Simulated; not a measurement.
Values are calculated unless marked as measured or tabulated.
Isoelectronic series with 28 electrons, all held in the configuration [Ar] 3d8 4s2, which need not be the ground one along the series. Code: a radial shooting solver on a logarithmic mesh with Libxc functionals. Model: scalar-relativistic Kohn-Sham, LDA (Slater exchange, Perdew-Wang correlation), spin-polarised, spherical densities, finite nucleus; open shells are filled with parallel spins first (spin-orbit coupling, left out, can overturn this in heavy ions); Fermi nuclear charge, rms radius of each element as measured or else 0.836 A^(1/3) + 0.57 fm. Total energies (hartree) and mean radii <r> (bohr):

ion    E (hartree)  4s down   4s up
Ni     -1518.08882    2.821   2.751
Kr8+   -2761.65122    1.248   1.242
Ru16+  -4411.36205   0.8494  0.8473
Te24+  -6481.25059   0.6468  0.6456
Nd32+   -8991.3485   0.5211  0.5204
Er40+  -11967.9828   0.4345  0.4340
Os48+  -15445.7105   0.3706  0.3703
Po56+  -19469.8429   0.3212  0.3209
U64+   -24100.3471   0.2814  0.2812
Fm72+  -29421.8627   0.2483  0.2481
Hs80+  -35550.9489   0.2200  0.2199
Lv88+  -42656.6605   0.1953  0.1952

Run times: 12 timed runs behind this took 0.15 to 0.18 s of wall time each (median 0.16 s), on one thread (processor not recorded).
